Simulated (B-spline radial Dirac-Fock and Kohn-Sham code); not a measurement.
## Binding energies of Pu⁵⁰⁺

System: the Pu⁵⁰⁺ ion in the configuration 1s2 2s2 2p6 3s2 3p6 3d10 4s2 4p6 4d8; nuclear rms radius 5.8948 fm (A = 244).

Model: ΔSCF Dirac-Fock with Breit, self-energy and vacuum polarisation, finite nucleus, configuration average. Program: a radial atomic solver. Correlation and solid-state effects are left out. Energies are counted from the vacuum level. Not every subshell is listed.

All terms are in eV, carry their sign (relaxation lowers the binding energy) and add up to the binding energy; ⟨r⟩ is the mean radius of the orbital in the initial state.

| subshell | −ε (Koopmans) | relaxation | Gaunt | retardation | QED | binding energy | ⟨r⟩ (bohr) |
| --- | --- | --- | --- | --- | --- | --- | --- |
| 1s | 125162.3 | -73.70 | -575.17 | 56.04 | -276.74 | 124292.7 | 0.013 |
| 2s | 25767.3 | -31.80 | -72.38 | 5.83 | -46.45 | 25622.5 | 0.055 |
| 2p1/2 | 24927.1 | -37.59 | -120.48 | 11.44 | -4.14 | 24776.4 | 0.044 |
| 2p3/2 | 20660.9 | -31.33 | -76.26 | 18.22 | -6.19 | 20565.3 | 0.055 |
| 3s | 8426.0 | -9.42 | -15.64 | 1.32 | -11.14 | 8391.1 | 0.141 |
| 3p1/2 | 8049.5 | -10.61 | -25.30 | 2.01 | -1.35 | 8014.3 | 0.132 |
| 3p3/2 | 7030.5 | -8.55 | -15.91 | 3.92 | -1.75 | 7008.2 | 0.150 |
| 4s | 3750.8 | -1.63 | -4.96 | 0.51 | -3.50 | 3741.3 | 0.290 |
| 4p1/2 | 3576.6 | -1.79 | -7.76 | 0.69 | -0.40 | 3567.3 | 0.285 |
| 4p3/2 | 3254.1 | -1.41 | -4.85 | 1.31 | -0.56 | 3248.6 | 0.313 |
| 4d | 2950.6 | -1.54 | -2.78 | 0.45 | 0.12 | 2946.8 | 0.308 |

For the deepest level, K (1s), the Breit terms make up -0.418 % of the binding energy, QED -0.223 % and orbital relaxation -0.059 %.

Spin-orbit splittings: 2p 4211.1 eV, 3p 1006.1 eV, 4p 318.8 eV.

Going to the tabulated ground configuration of the next ion removes an electron from N4,5 (4d), computed at 2946.8 eV. NIST lists 2918 ± 4 eV as the ionisation energy of this species (theoretical), -28.84 eV from the computed value. Where a p, d or f shell is open in either ion the computed value averages over both j values and all terms, while the table refers to the lowest levels; that difference holds spin-orbit splitting (largest in heavy or highly charged ions), term energies where several electrons share open shells, and correlation, and it can reach 10 % or more.
